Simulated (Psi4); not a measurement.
Here is a job for Psi4.
```
memory 2 GB

molecule mol {
1 1
N     0.067043   -0.065144   -0.610842
O    -0.052839   -0.028657    0.552545
}

set {
  basis sto-3g
  reference rhf
}

optimize('scf')
print_variables()
```

Problem. What nuclear repulsion energy does Psi4 with HF/STO-3G give?

Solution. 26.1538 Eh

Problem. Predict the number of basis functions from HF/STO-3G.

Solution. 10

Problem. What is the computed total energy at the end of the optimisation (HF/STO-3G)?

Solution. -127.2045 Eh
